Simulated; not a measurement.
`C[CH](F)[GaH2]` + H–F → `F[CH](F)[GaH2]` + CH₄ at 298.15 K and 1 bar (substitution at a C–C bond).

Isolated molecules relaxed with PBE0-D4/def2-TZVP; ΔE leaves out vibrations. CCSD(T)/CBS adds triple-zeta CCSD(T) − MP2 to the extrapolated MP2 energy (def2 sets, frozen cores). This one scheme is used for every species. For Ga outer-core shells are correlated without core-valence functions, which leaves a few kJ/mol of doubt a bond. Scalar relativity is left out up to krypton.

```json
{"species": "`C[CH](F)[GaH2]`", "CCSD(T)/CBS energy (Eh)": "-2103.41204", "H − E (kJ/mol)": "203.3", "S (J/(mol·K))": "340.3"}
{"species": "H–F", "CCSD(T)/CBS energy (Eh)": "-100.39570", "H − E (kJ/mol)": "33.5", "S (J/(mol·K))": "173.6"}
{"species": "`F[CH](F)[GaH2]`", "CCSD(T)/CBS energy (Eh)": "-2163.33500", "H − E (kJ/mol)": "108.7", "S (J/(mol·K))": "333.1"}
{"species": "CH₄", "CCSD(T)/CBS energy (Eh)": "-40.46206", "H − E (kJ/mol)": "127.4", "S (J/(mol·K))": "186.2"}
```

H − E and S are ideal-gas, rigid-rotor, harmonic terms from PBE0-D4/def2-TZVP, for one conformer and one mirror image of each species. 1 Eh = 2625.50 kJ/mol, R = 8.31446 J/(mol·K).

By hand: ΔE, ΔH, ΔS and ΔG.

ΔE = (-2163.33500) + (-40.46206) − (-2103.41204) − (-100.39570) = 0.01068 Eh = 28.0 kJ/mol. Δ(H − E) = 108.7 + 127.4 − 203.3 − 33.5 = -0.7, so ΔH = 27.3 kJ/mol. ΔS = 333.1 + 186.2 − 340.3 − 173.6 = 5.4 J/(mol·K). ΔG = 27.3 − 298.15 × (5.4)/1000 = 25.7 kJ/mol.

By hand: the equilibrium constant, and the temperature at which ΔG would vanish if ΔH and ΔS stayed fixed.

log₁₀ K = −ΔG/(RT ln 10) = -4.5. ΔG = 0 at ΔH/ΔS = 5056 K, far beyond where these terms or the molecules hold.

The number of gas molecules stays the same, so ΔS is small and ΔH decides. A doubt of 5 kJ/mol in ΔE shifts log₁₀ K by 0.9 here. Other conformers and mirror images would add mixing entropy, several J/(mol·K) or more a flexible species. Modes under 60 cm⁻¹, often nearly free rotors, make the harmonic entropy too high. These are equilibria of isolated gas molecules and say nothing of rates. Largest T1 diagnostic: 0.013 (customary marks: 0.02 for closed shells, 0.045 for open ones).

Wall-clock times of runs on species here (2 to 10 atoms): PBE0-D4/def2-TZVP relaxation (4 runs), 0.76 to 83 s each; PBE0-D4/def2-TZVP vibrational analysis (4 runs), 1.2 s to 1.9 min each. They ran on 2 to 4 threads of Arm Neoverse V1 or Arm Neoverse V2 (where recorded). Some hosts were shared, so the times are rough. The program was a development build.
